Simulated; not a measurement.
Q: The francium ion Fr4+, 83 electrons, occupied as [Xe] 4f14 5d9 6s2 6p4 (not the ground configuration). All-electron calculation, scalar-relativistic Kohn-Sham, revPBE, spin-polarised, spherical densities, finite nucleus; open shells are filled with parallel spins first (spin-orbit coupling, left out, can overturn this in heavy ions); Fermi nuclear charge, rms radius 5.6951 fm. Program: a radial shooting solver on a logarithmic mesh with Libxc functionals. Some entries of the table are withheld. Estimate them.

| orbital | occ. | eigenvalue (Ry) | <r^2> (bohr^2) |
|---|---|---|---|
| 1s up | 1 | -7449.845 | 0.0003056 |
| 1s down | 1 | -7449.839 | 0.0003056 |
| 2s up | 1 | -1366.006 | 0.004600 |
| 2s down | 1 | -1365.992 | 0.004600 |
| 2p up | 3 | -1155.783 | 0.004005 |
| 2p down | 3 | -1155.769 | 0.004005 |
| 3s up | 1 | -339.6856 | 0.02948 |
| 3s down | 1 | -339.6775 | 0.02948 |
| 3p up | 3 | -280.4032 | 0.03102 |
| 3p down | 3 | -280.3942 | 0.03102 |
| 3d up | 5 | -224.3945 | 0.02575 |
| 3d down | 5 | -224.3821 | 0.02575 |
| 4s up | 1 | -84.89589 | 0.1383 |
| 4s down | 1 | -84.87969 | 0.1383 |
| 4p up | 3 | -65.47918 | 0.1597 |
| 4p down | 3 | -65.46358 | 0.1596 |
| 4d up | 5 | -44.40422 | 0.1763 |
| 4d down | 5 | -44.38619 | 0.1762 |
| 4f up | 7 | -21.52687 | 0.1860 |
| 4f down | 7 | -21.50627 | 0.1857 |
| 5s up | 1 | -19.80087 | 0.6249 |
| 5s down | 1 | -19.72834 | 0.6241 |
| 5p up | 3 | (1) | 0.7964 |
| 5p down | 3 | (2) | 0.7949 |
| 5d up | 5 | -7.62925 | 1.169 |
| 5d down | 4 | -7.53741 | 1.162 |
| 6s up | 1 | -5.10360 | (3) |
| 6s down | 1 | -4.95937 | (4) |
| 6p up | 3 | -3.68249 | (5) |
| 6p down | 1 | -3.53365 | (6) |

A: 
(1) 5p up eigenvalue (Ry): -14.03155
(2) 5p down eigenvalue (Ry): -13.95139
(3) 6s up <r^2> (bohr^2): 3.036
(4) 6s down <r^2> (bohr^2): 3.029
(5) 6p up <r^2> (bohr^2): 4.269
(6) 6p down <r^2> (bohr^2): 4.333

Run time: the run behind this took 0.31 s (wall time) on one thread (processor not recorded).
